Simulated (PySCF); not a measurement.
## Core binding energy against partial charge

Compound: C3H6SSi.
Geometry (PBE0-D3(BJ)/def2-SVP, Å), atoms numbered from 1 in this order:
```xyz
11
C3H6SSi angstrom
C      2.0824    1.5204   -0.4370
C      1.5617    0.4924   -0.0444
Si     0.7236   -1.0348    0.5353
S     -1.2047   -0.5757    1.3296
C     -1.9530    0.2127   -0.1331
H      2.5504    2.4265   -0.7798
H      1.4912   -1.6583    1.6473
H      0.6306   -1.9645   -0.6293
H     -1.3671    1.0858   -0.4534
H     -2.0512   -0.4980   -0.9661
H     -2.9549    0.5462    0.1683
```

Binding energies: delta-SCF UKS SCAN, pcX-2 on the ionised atom, pcseg-1 elsewhere, spin-free X2C (PySCF). Charges: PBE0/pcSseg-1 ground-state density, for the ionised atom.

```tsv
atom	environment	C 1s (eV)	Mulliken (e)	IAO (e)	Hirshfeld (e)	ESP (e)
C2	alkyne carbon	290.39	-0.196	-0.344	-0.158	-0.090
C1	terminal alkyne carbon	290.62	-0.187	-0.176	-0.076	-0.347
C5	S-methyl carbon	291.42	-0.422	-0.494	-0.113	-0.413
```

Problem. Give the correlation coefficient and slope of binding energy on charge for each scheme.

Solution. Hirshfeld: r = 0.26, slope 3.5 eV per e; IAO: r = -0.72, slope -2.4 eV per e; ESP: r = -0.80, slope -2.5 eV per e; Mulliken: r = -0.97, slope -3.9 eV per e. On 3 points no scheme stands out.

Problem. The point-charge model writes a binding energy as kq + V + constant, with V the potential of the other atoms' charges at the site. What does it give with the Mulliken charges?

Solution. V = Σ 14.40 eV Å × q/r over all other atoms: +1.58 eV at C2, +0.66 eV at C1, +5.55 eV at C5. Fitting binding energy − V to q gives k = 15.4 eV per e and leaves an rms residual of 0.41 eV, against 0.11 eV for the fit on q alone. The model has no term for differences in relaxation between sites.

The unrestricted hole states depart most from a pure doublet (⟨S²⟩ = 0.75; over 0.85 named) for C 1s of C2 (0.87) and C 1s of C1 (0.86), which makes these values less certain. One conformer (not necessarily the lowest) at the PBE0-D3(BJ)/def2-SVP geometry, without solvent, vibrations or thermal averaging.

Of two timed runs behind this (inputs of 11 atoms), the shorter took 11 s of wall time and the longer 49 s, on one thread (processor not recorded). For example: PBE0/pcSseg-1 NMR shielding, 11 s.
